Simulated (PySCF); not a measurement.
Isomers of CH12Si4.

All values: PBE0/def2-SVPD (PySCF) at PBE0-D3(BJ)/def2-SVP geometries, gas phase, one conformer each. Core orbitals are frozen in the response; Δα² is half the sum of the squared differences of the principal polarisabilities.

Question: Rank by mean static polarisability, highest first.
A. `[CH3:1][SiH2:2][SiH2:3][SiH2:4][SiH3:5]` with C1–Si2–Si3–Si4 73°, Si2–Si3–Si4–Si5 -58°
B. `[CH3:1][Si@H:2]([SiH3:3])[SiH2:4][SiH3:5]` with C1–Si2–Si4–Si5 -59°
C. `[SiH3:1][CH2:2][SiH2:3][SiH2:4][SiH3:5]` with Si1–C2–Si3–Si4 -52°, C2–Si3–Si4–Si5 85°
D. `[CH3:1][SiH2:2][SiH:3]([SiH3:4])[SiH3:5]` with C1–Si2–Si3–Si4 -59°

Answer: B (20.58 Å³), D (20.32 Å³), A (20.05 Å³), C (19.38 Å³).

Question: Rank by vertical ionisation energy (ΔSCF), highest first.
A. `[SiH3:1][CH2:2][SiH2:3][SiH2:4][SiH3:5]` with Si1–C2–Si3–Si4 -52°, C2–Si3–Si4–Si5 85°
B. `[CH3:1][SiH2:2][SiH:3]([SiH3:4])[SiH3:5]` with C1–Si2–Si3–Si4 -59°
C. `[CH3:1][Si@H:2]([SiH3:3])[SiH2:4][SiH3:5]` with C1–Si2–Si4–Si5 -59°

Answer: A (9.51 eV), B (9.37 eV), C (9.08 eV).

All values together:

```tsv
SMILES	μ (D)	HOMO (eV)	LUMO (eV)	α (Å³)	Δα (Å³)	ΔSCF removal energy (eV)
C[Si]([SiH3])([SiH3])[SiH3]	1.03	-7.75	-0.36	20.31	2.77	9.37
C[SiH2][SiH2][SiH2][SiH3]	0.70	-7.74	-0.40	20.05	5.39	9.38
[SiH3]C[SiH2][SiH2][SiH3]	1.05	-7.82	-0.42	19.38	4.58	9.51
C[SiH2][SiH]([SiH3])[SiH3]	0.99	-7.75	-0.27	20.32	5.85	9.37
C[Si@H]([SiH3])[SiH2][SiH3]	0.81	-7.49	-0.46	20.58	8.81	9.08
```

Conformers: `[CH3:1][SiH2:2][SiH2:3][SiH2:4][SiH3:5]` with C1–Si2–Si3–Si4 73°, Si2–Si3–Si4–Si5 -58°; `[SiH3:1][CH2:2][SiH2:3][SiH2:4][SiH3:5]` with Si1–C2–Si3–Si4 -52°, C2–Si3–Si4–Si5 85°; `[CH3:1][SiH2:2][SiH:3]([SiH3:4])[SiH3:5]` with C1–Si2–Si3–Si4 -59°; `[CH3:1][Si@H:2]([SiH3:3])[SiH2:4][SiH3:5]` with C1–Si2–Si4–Si5 -59°.

Timing: 5 timed runs behind this (TDDFT PBE0/def2-SVPD; inputs of 17 atoms) took 5.5 to 10 min of wall time each (median 8.7 min), on one thread of Intel Xeon at 2.5 GHz. The hosts were shared, so the times are rough.
